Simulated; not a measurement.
Cost and result up the ladder for trans-PtH(phosphinine)2Cl (C₁₀H₁₁ClP₂Pt) (25 atoms). The state is a singlet with charge 0. Geometry: PBE-D4/def2-SVP.

Cartesian coordinates in Å:
```
Pt -0.011 -0.016 -0.007
H -0.928 -1.188 -0.550
P 0.154 0.774 -2.121
C 1.024 2.192 -2.600
C 1.076 2.614 -3.932
C 0.442 1.943 -4.995
C -0.315 0.771 -4.823
C -0.522 0.147 -3.586
H 1.533 2.738 -1.790
H 1.650 3.528 -4.162
H 0.544 2.356 -6.010
H -0.775 0.313 -5.715
H -1.127 -0.771 -3.520
Cl 1.401 1.791 0.829
P -0.227 -0.871 2.077
C 0.483 -0.214 3.512
C 0.299 -0.805 4.767
C -0.464 -1.968 4.984
C -1.125 -2.659 3.953
C -1.097 -2.270 2.607
H 1.088 0.697 3.375
H 0.783 -0.330 5.637
H -0.548 -2.356 6.010
H -1.701 -3.562 4.217
H -1.638 -2.856 1.847
```

The program on 6 threads of AMD EPYC on a shared host. Times are rough, and most runs start from the orbitals of an earlier one. No level here is sound enough to serve as a yardstick. Binding counts from free atoms at the same level (Pt triplet, H doublet, P quartet, C triplet, Cl doublet; other spins of the atoms weren't run), without zero-point energy or a counterpoise term.

In the def2 sets Pt takes a core potential; there is no spin–orbit coupling.

Run but left out: MP2/def2-SVP (restricted singlet, unstable towards broken spin symmetry).

| level | functions | wall time | binding energy per atom (eV) | remarks |
| --- | --- | --- | --- | --- |
| PBE-D4/def2-SVP | 281 | 12 s | 4.80 | restricted SCF unstable in HF |
| PBE0-D4/def2-SVP | 281 | 20 s | 4.68 | restricted SCF unstable in HF |
| PBE-D4/def2-TZVP (with forces) | 527 | 36 s | 4.77 | restricted SCF unstable in HF |
| r2SCAN-D4/def2-TZVP | 527 | 47 s | 4.64 | restricted SCF unstable in HF |
| PBE0-D4/def2-TZVP | 527 | 68 s | 4.65 | restricted SCF unstable in HF |
